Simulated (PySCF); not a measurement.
CH$_{7}$BOSi, singlet, at a GFN2-xTB geometry; PySCF with PBE0/6-31G.

This input is right and runs as meant.

Here is a job for PySCF.
```python
from pyscf import gto, scf, dft

mol = gto.Mole()
mol.atom = '''
    B    -0.432957    0.732598    0.971896
    H    -1.334326    0.405677    1.666850
    C     0.298704    2.120156    1.211651
    H     0.704410    2.171652    2.220255
    H    -0.405912    2.945157    1.124998
    H     1.111433    2.297577    0.512441
    O    -0.045924   -0.067488   -0.001365
    Si    0.032554   -1.334342   -0.989738
    H    -0.970310   -2.352954   -0.661869
    H     1.385915   -1.856041   -0.806009
    H    -0.207016   -0.774300   -2.318792
'''
mol.basis = '6-31g'
mol.charge = 0
mol.spin = 0
mol.verbose = 4
mol.build()

mf = dft.RKS(mol)
mf.xc = 'pbe0'
mf.kernel()
```

It converges to -431.54661 Eh.

Edit:
```diff
 mf = dft.RKS(mol)
-mf.xc = 'pbe0'
+mf.xc = '25*HF + 0.75*PBE, PBE'
 mf.kernel()
```

### Question
What happens when this is run?

### Answer
Exact exchange was typed in per cent. The run ends without an error, but with the wrong result: -1609.52733 Eh against -431.54661 Eh for the correct input (-1177.98 Eh). Signs: functional in use 25*HF + 0.75*PBE, PBE in place of pbe0.

Edit:
```diff
 mf = dft.RKS(mol)
-mf.xc = 'pbe0'
+mf = mf.define_xc_('0.25*HF + 0.75*PBE, PBE', xctype='GGA')
 mf.kernel()
```

### Question
What happens when this is run?

### Answer
The hybrid was given through define_xc_ with an HF term. The run ends without an error, but the exact-exchange term is dropped: -421.54071 Eh against -431.54661 Eh for the correct input.

Edit:
```diff
 mf = dft.RKS(mol)
-mf.xc = 'pbe0'
+mf.xc = '0.25*HF + 0.75*PBE + PBE'
 mf.kernel()
```

### Question
Predict the outcome of the edited job.

### Answer
The text has no comma between exchange and correlation. The run ends without an error, but with the wrong result: -473.31061 Eh against -431.54661 Eh for the correct input (-41.76 Eh). Signs: functional in use 0.25*HF + 0.75*PBE + PBE in place of pbe0.
